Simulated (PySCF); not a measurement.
Species: C2H9Al2ClO2.
SMILES with atom numbers: `[CH3:1][O+:2]1[AlH2-:3][O+:4]([CH3:5])[AlH-:6]1[Cl:7]` (hydrogens: H8, H9, H10 on C1; H11, H12 on Al3; H13, H14, H15 on C5; H16 on Al6)

Cartesian coordinates in Å at the PBE0-D3(BJ)/def2-SVP level; atoms count from 1:
```xyz
16
C2H9Al2ClO2 angstrom
C      2.4548    0.0079   -0.8901
O      1.1933    0.0035   -0.2521
Al     0.1203    1.4141    0.3495
O     -1.0865   -0.0076    0.5138
C     -2.4957    0.0170    0.6348
Al    -0.0001   -1.3846   -0.0517
Cl    -0.6434   -2.0538   -1.9602
H      2.4500   -0.6994   -1.7334
H      2.6733    1.0108   -1.2865
H      3.2477   -0.2761   -0.1811
H     -0.3057    2.3926   -0.8287
H      0.6112    1.9544    1.7601
H     -2.9467   -0.6792   -0.0889
H     -2.7991   -0.2686    1.6537
H     -2.8748    1.0274    0.4195
H      0.3788   -2.4698    1.0251
```

Computed with PySCF at PBE0/pcSseg-1, non-relativistic, on one gas-phase PBE0-D3(BJ)/def2-SVP geometry that isn't relaxed in the solvent. The solvent is an IEF-PCM continuum (van der Waals radii × 1.2). Specific hydrogen bonds and non-electrostatic terms are outside this model.

| run | E − E(gas) (kcal/mol) | HOMO (eV) | HOMO–LUMO gap (eV) | dipole (D) |
| --- | --- | --- | --- | --- |
| gas | 0.00 | -7.96 | 7.63 | 1.37 |
| P | -5.81 | -7.96 | 7.90 | 1.58 |
| Q | -6.64 | -7.97 | 7.95 | 1.61 |

Task: The runs were made in chloroform and tetrahydrofuran. Which run belongs to which solvent?

Result: P = chloroform, Q = tetrahydrofuran. The dielectric constants are 4.711 (chloroform), 7.426 (tetrahydrofuran), and the energy falls further as ε rises. In this model the ground state sees the solvent through ε alone.

Task: How constant is the ratio of the lowering to (ε − 1)/(2ε + 1)?

Result: 
```
        solvent  (ε − 1)/(2ε + 1)  E − E(gas) (kcal/mol)  ratio (kcal/mol)  polarisation term (kcal/mol)
     chloroform             0.356                  -5.81             -16.3                         -6.33
tetrahydrofuran             0.405                  -6.64             -16.4                         -7.32
```

The ratio changes by +0.4 % in size from chloroform to tetrahydrofuran. The polarisation term is half the interaction of the solute with the induced surface charges.

Run times: 3 timed runs behind this (PBE0/pcSseg-1 NMR shielding; inputs of 16 atoms) took 45 to 51 s of wall time each, on one thread of Arm Neoverse N1. The hosts were shared with other jobs, which can slow a run.
